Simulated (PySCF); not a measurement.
Isomers of C3H6Cl2OSi.

All values: CAM-B3LYP/def2-SVPD (PySCF) at GFN2-xTB geometries, gas phase, one conformer each. Core orbitals are frozen in the response; Δα² is half the sum of the squared differences of the principal polarisabilities.

**Question.** Rank by HOMO–LUMO gap, lowest first.
A. `[CH2:1]=[CH:2][Si:3]([Cl:4])([Cl:5])[O:6][CH3:7]` with C1–C2–Si3–Cl4 -98°, C2–Si3–O6–C7 71°
B. `[CH2:1]=[C:2]([CH3:3])[O:4][SiH:5]([Cl:6])[Cl:7]` with C1–C2–O4–Si5 4°, C2–O4–Si5–Cl6 178°
C. `[O:1]=[CH:2][CH2:3][SiH2:4][CH:5]([Cl:6])[Cl:7]` with O1–C2–C3–Si4 -1°, C2–C3–Si4–C5 -63°, C3–Si4–C5–Cl6 -54°
D. `[CH3:1][C:2]([Cl:3])([Cl:4])[SiH2:5][CH:6]=[O:7]` with C1–C2–Si5–C6 55°, C2–Si5–C6–O7 -30°

**Answer.** D (7.96 eV), C (9.43 eV), B (9.58 eV), A (9.98 eV).

**Question.** Rank by dipole moment, highest first.
A. `[O:1]=[CH:2][CH2:3][SiH2:4][CH:5]([Cl:6])[Cl:7]` with O1–C2–C3–Si4 -1°, C2–C3–Si4–C5 -63°, C3–Si4–C5–Cl6 -54°
B. `[CH2:1]=[C:2]([CH3:3])[O:4][SiH:5]([Cl:6])[Cl:7]` with C1–C2–O4–Si5 4°, C2–O4–Si5–Cl6 178°
C. `[CH3:1][C:2]([Cl:3])([Cl:4])[SiH2:5][CH:6]=[O:7]` with C1–C2–Si5–C6 55°, C2–Si5–C6–O7 -30°
D. `[CH2:1]=[CH:2][Si:3]([Cl:4])([Cl:5])[O:6][CH3:7]` with C1–C2–Si3–Cl4 -98°, C2–Si3–O6–C7 71°

**Answer.** A (3.53 D), D (2.68 D), C (2.12 D), B (1.70 D).

**Question.** Rank by polarisability anisotropy Δα, lowest first.
A. `[O:1]=[CH:2][CH2:3][SiH2:4][CH:5]([Cl:6])[Cl:7]` with O1–C2–C3–Si4 -1°, C2–C3–Si4–C5 -63°, C3–Si4–C5–Cl6 -54°
B. `[CH2:1]=[CH:2][Si:3]([Cl:4])([Cl:5])[O:6][CH3:7]` with C1–C2–Si3–Cl4 -98°, C2–Si3–O6–C7 71°
C. `[CH2:1]=[C:2]([CH3:3])[O:4][SiH:5]([Cl:6])[Cl:7]` with C1–C2–O4–Si5 4°, C2–O4–Si5–Cl6 178°

**Answer.** B (2.50 Å³), A (3.22 Å³), C (3.62 Å³).

All values together:

```json
{"SMILES": "O=CC[SiH2]C(Cl)Cl", "μ (D)": "3.53", "HOMO (eV)": "-9.48", "LUMO (eV)": "-0.05", "α (Å³)": "13.47", "Δα (Å³)": "3.22"}
{"SMILES": "C=C[Si](Cl)(Cl)OC", "μ (D)": "2.68", "HOMO (eV)": "-9.77", "LUMO (eV)": "0.20", "α (Å³)": "13.16", "Δα (Å³)": "2.50"}
{"SMILES": "C=C(C)O[SiH](Cl)Cl", "μ (D)": "1.70", "HOMO (eV)": "-8.59", "LUMO (eV)": "0.99", "α (Å³)": "13.15", "Δα (Å³)": "3.62"}
{"SMILES": "CC(Cl)(Cl)[SiH2]C=O", "μ (D)": "2.12", "HOMO (eV)": "-8.81", "LUMO (eV)": "-0.85", "α (Å³)": "13.66", "Δα (Å³)": "2.31"}
```

Conformers: `[O:1]=[CH:2][CH2:3][SiH2:4][CH:5]([Cl:6])[Cl:7]` with O1–C2–C3–Si4 -1°, C2–C3–Si4–C5 -63°, C3–Si4–C5–Cl6 -54°; `[CH2:1]=[CH:2][Si:3]([Cl:4])([Cl:5])[O:6][CH3:7]` with C1–C2–Si3–Cl4 -98°, C2–Si3–O6–C7 71°; `[CH2:1]=[C:2]([CH3:3])[O:4][SiH:5]([Cl:6])[Cl:7]` with C1–C2–O4–Si5 4°, C2–O4–Si5–Cl6 178°; `[CH3:1][C:2]([Cl:3])([Cl:4])[SiH2:5][CH:6]=[O:7]` with C1–C2–Si5–C6 55°, C2–Si5–C6–O7 -30°.

Run times: 4 timed runs behind this (TDDFT CAM-B3LYP/def2-SVPD; inputs of 13 atoms) took 51 to 86 s of wall time each, on one thread of Arm Neoverse N1 or Arm Neoverse V1. The hosts were shared with other jobs.
